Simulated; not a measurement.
All-electron atom: Rf III in [Rn] 5f14 7s2 6d(up 0, down 0). Method: scalar-relativistic Kohn-Sham, PBE, spin-polarised, spherical densities, point nucleus; computed with a radial shooting solver on a logarithmic mesh with Libxc functionals.

Normalised radial functions P(r) = r R(r), r in bohr:

r,6p,5f,7s
0.001679,0.0085,0.0000,0.0501
0.002293,0.0136,0.0000,0.0558
0.003133,0.0217,0.0000,0.0595
0.00428,0.0341,0.0000,0.0593
0.005847,0.0528,0.0000,0.0529
0.007988,0.0793,0.0001,0.0372
0.01091,0.1141,0.0004,0.0103
0.01491,0.1534,0.0013,-0.0265
0.02037,0.1854,0.0038,-0.0648
0.02783,0.1863,0.0107,-0.0865
0.03801,0.1243,0.0284,-0.0674
0.05193,-0.0168,0.0698,0.0040
0.07095,-0.1902,0.1549,0.0937
0.09693,-0.2567,0.3005,0.1140
0.1324,-0.0764,0.4865,0.0006
0.1809,0.2545,0.6100,-0.1488
0.2471,0.3308,0.4946,-0.1084
0.3376,-0.0820,0.0343,0.1336
0.4613,-0.5072,-0.6136,0.2166
0.6302,-0.2616,-1.0673,-0.0702
0.8609,0.4903,-1.0839,-0.3503
1.176,0.9695,-0.7894,-0.1933
1.607,0.8530,-0.4399,0.2922
2.195,0.4498,-0.1877,0.6639
2.999,0.1434,-0.0585,0.6528
4.097,0.0247,-0.0118,0.3684
5.597,0.0019,-0.0013,0.1153
7.646,0.0000,-0.0001,0.0170

6p: eigenvalue -51.850 eV, 4 radial nodes at r = 0.0504, 0.143, 0.322, 0.708 bohr, <r> = 1.44 bohr, 90 % of the charge inside 2.08 bohr. 5f: eigenvalue -36.245 eV, 1 radial node at r = 0.344 bohr, <r> = 0.936 bohr, 90 % of the charge inside 1.47 bohr. 7s: eigenvalue -20.356 eV, 6 radial nodes at r = 0.0120, 0.0512, 0.133, 0.287, 0.595, 1.35 bohr, <r> = 2.82 bohr, 90 % of the charge inside 4.03 bohr.

Run time: the run behind this needed 0.53 s of wall time on one thread (processor not recorded).
